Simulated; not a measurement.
Coupled-cluster diagnostics for InH2(iPr) (C₃H₉In).

Geometry of the singlet (PBE0-D4/def2-SVP):

```csv
atom,x (Å),y (Å),z (Å)
In1,1.2155,1.3744,-0.8472
H2,0.9742,2.8434,-1.7499
H3,2.8417,0.7977,-0.5877
C4,-0.4382,0.1859,-0.0243
C5,-0.2515,-0.0377,1.4718
C6,-0.5614,-1.1335,-0.7796
H7,-1.3558,0.7755,-0.1873
H8,-0.2324,0.9045,2.0439
H9,0.6853,-0.5762,1.6950
H10,-1.0751,-0.6483,1.8887
H11,-1.3870,-1.7480,-0.3728
H12,-0.7691,-0.9928,-1.8533
H13,0.3537,-1.7449,-0.6974
```

In the def2 sets In takes a core potential; there is no spin–orbit coupling. Correlated methods freeze 7 core orbitals; core or outer-core shells of In are correlated, in sets that lack core-valence functions.

Q: Estimate the CCSD(T) correlation energy, the shares of MP2 and (T), T1 and the reference's ⟨S²⟩ for: charge 0, singlet, own geometry in def2-TZVP; and the rough time on 4 threads of Arm Neoverse V2 on a shared host.

A: 
| state | basis | correlation (eV) | MP2 share (%) | (T) share (%) | T1 | ⟨S²⟩ (pure) | wall time |
| --- | --- | --- | --- | --- | --- | --- | --- |
| charge 0, singlet, own geometry | def2-TZVP | -24.014 | 91.6 | 3.4 | 0.012 | 0.00 (0.00) | 75 s |
Customary marks for T1 are 0.02 (closed shells), 0.045 (open shells) and about 0.05 (3d metals). T1 stays under 0.02 throughout.
